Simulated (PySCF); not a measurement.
C4H9F3Si2.
Bonds: C1–C2 (double), C2–Si3, Si3–C4, C4–Si5, Si5–C6, C6–F7, C6–F8, C6–F9. Hydrogens: H10, H11 on C1; H12 on C2; H13, H14 on Si3; H15, H16 on C4; H17, H18 on Si5.

Level of theory: PBE0-D3(BJ)/def2-SVP geometry optimisation, gas phase in PySCF.

Question: List the bond lengths, angles and torsions at this level.

Answer: 
| bond | length (bohr) |
| --- | --- |
| C1=C2 | 2.529 |
| C2–Si3 | 3.533 |
| Si3–C4 | 3.577 |
| C4–Si5 | 3.526 |
| Si5–C6 | 3.652 |
| C6–F7, C6–F8, C6–F9 | 2.539 |
| C1–H10 | 2.071 |
| C1–H11 | 2.071 |
| C2–H12 | 2.077 |
| Si3–H13, Si3–H14 | 2.824 |
| C4–H15, C4–H16 | 2.087 |
| Si5–H17, Si5–H18 | 2.818 |

Bonds in one row agree within 0.02 bohr and their mean is given. A selection of angles:
| angle | degrees |
| --- | --- |
| C1–C2–Si3 | 123.7 |
| C2–Si3–C4 | 109.6 |
| Si3–C4–Si5 | 117.8 |
| C4–Si5–C6 | 109.2 |
| Si5–C6–F7 | 111.3 |
| F7–C6–F8 | 107.1 |

Torsions: C1–C2–Si3–C4 -117° (anticlinal); C2–Si3–C4–Si5 -166° (antiperiplanar); Si3–C4–Si5–C6 -54° (synclinal); C4–Si5–C6–F7 62° (synclinal). The mirror-image conformer, all signs reversed, is as good.

Of the pairs four or more bonds apart, Si3···F7 is among the closest relative to their van der Waals radii: 3.36 Å, 94 % of the sum of Bondi's values. Si5 (SiH2 silicon) is distorted tetrahedral (angles from 106.0° to 112.8°). Si3 (SiH2 silicon) is tetrahedral (angles from 108.5° to 110.3°). The C–Si distances run from 1.866 Å (C4–Si5, drawn single) to 1.932 Å (Si5–C6, drawn single), a spread of 0.066 Å.

Point group: C1 (no symmetry element, even within 0.4 Å). Stationary, but not proved a minimum. One conformer, not necessarily the lowest.

The run took 5.7 min wall on an Intel Xeon at 2.50 GHz with one thread, no GPU, on a shared host, and the process peaked at 0.78 GiB of memory. This is the geometry optimisation.
